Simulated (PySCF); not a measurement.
Isomers of C4H12BP, from PBE0-D3(BJ)/def2-SVP geometry optimisation, gas phase in PySCF. One conformer each, no zero-point energy, no frequencies.

Problem. Which is lower in electronic energy at this level?
A. `[CH3:1][C:2]([CH3:3])([CH3:4])[BH:5][PH2:6]` with C2–B5–P6–H -48° and -151°: A = 4299, B = 1542, C = 1515 MHz, dipole 0.85 D
B. `[CH3:1][B:2]([PH2:3])[CH:4]([CH3:5])[CH3:6]` with C1–B2–P3–H 46° and 147°, C1–B2–C4–C5 147°: A = 3030, B = 1976, C = 1492 MHz, dipole 1.20 D

Solution. B. That is `CB(P)C(C)C`, 11.4 kcal/mol below the other.

| SMILES | mapped SMILES | E (Eh) | relative (kcal/mol) | relative (kJ/mol) | dipole (D) |
| --- | --- | --- | --- | --- | --- |
| CB(P)C(C)C | [CH3:1][B:2]([PH2:3])[CH:4]([CH3:5])[CH3:6] | -525.27048 | 0.0 | 0.0 | 1.20 |
| CC(C)(C)BP | [CH3:1][C:2]([CH3:3])([CH3:4])[BH:5][PH2:6] | -525.25234 | 11.4 | 47.6 | 0.85 |

Of two timed runs behind this (PBE0-D3(BJ)/def2-SVP geometry optimisation; inputs of 18 atoms), the shorter took 66 s of wall time and the longer 2 min, on one thread of Arm Neoverse N1 or Arm Neoverse V1. The hosts were shared with other jobs.
